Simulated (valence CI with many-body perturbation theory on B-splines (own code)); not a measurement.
Og⁸⁵⁺: key properties

Calculated by configuration interaction combined with many-body perturbation theory (CI+MBPT): five valence electrons over a frozen Dirac-Fock core [Ar] 3d10, radial functions for each j: 11 s, 11 p, 10 d, 8 f, 5 g, 2 h, with the one-electron correlation potential Σ1, the two-electron term Σ2, the three-electron term Σ3, Breit, model QED; selected CI, second order for the rest, scaled by the run's own slope (own B-spline code, finite nucleus).

No measured spectrum was set against this ion. As an estimate, large intervals hold to a few tenths of a per cent, small ones and those within an open d or f shell to about a per cent. Among the levels kept, up to 2300 cm⁻¹ of a level comes from second order outside the variational space, and about a tenth of that is noise between levels of different J, which matters for small intervals. The start configuration was taken from a lighter ion of the sequence.

Levels are named by their leading jj configuration (3d3/2^4 stands for four electrons in 3d with j = 3/2), which in mixed levels can hold well under half, so a name can repeat and another be missing.

Rates and lifetimes use the calculated energies. Strong lines usually hold to 10 to 20 %, long lifetimes can be off by a factor of two.

(1) What is the ground level?

(2) Name the longest-lived excited levels whose lifetime is computed, and their main decay.

(3) How well does LS coupling describe the low levels?

(4) Where does the other parity begin?

(5) Among levels below 2788.2 eV, which E1 lines absorb most strongly from the ground level?

(6) What is the ionisation energy?

## Answers

(1) (4s^2 4p1/2^2 4p3/2) J=3/2, composition 50 % 4s2 4p3 2P° + 28 % 4s2 4p3 2D° + 23 % 4s2 4p3 4S°, g = 1.321.

(2) (4s^2 4p1/2 4p3/2 4d5/2) J=9/2 at 1849.8 eV lives 154 ps, mostly by E2 to (4s^2 4p1/2^2 4d5/2) J=5/2; (4s^2 4p1/2 4p3/2^2) J=1/2 at 1321.7 eV lives 71.8 ps, mostly by M1 to (4s^2 4p1/2^2 4p3/2) J=3/2.

(3) Among the lowest 20 levels the leading LS term, summed over configurations, holds 54 % on average. For single configurations the figures are 53 % in LS and 98 % in jj coupling. Terms mix most in the J = 5/2 level at 1844.9 eV, where the leading one holds 29 %.

(4) At (4s^2 4p1/2^2 4d3/2) J=3/2, 323.7 eV.

(5) to (4s^2 4p1/2 4p3/2 4d3/2) J=5/2 at 0.7474 nm, f = 1.05; to (4s^2 4p1/2 4p3/2 4d3/2) J=3/2 at 0.7456 nm, f = 1.02; to (4s 4p1/2^2 4p3/2^2) J=3/2 at 0.7971 nm, f = 0.493.

(6) 7580.2 eV.

Cost: a run of the calculation behind this took 4.3 min on one thread of Arm Neoverse V1. The host was shared with other jobs.
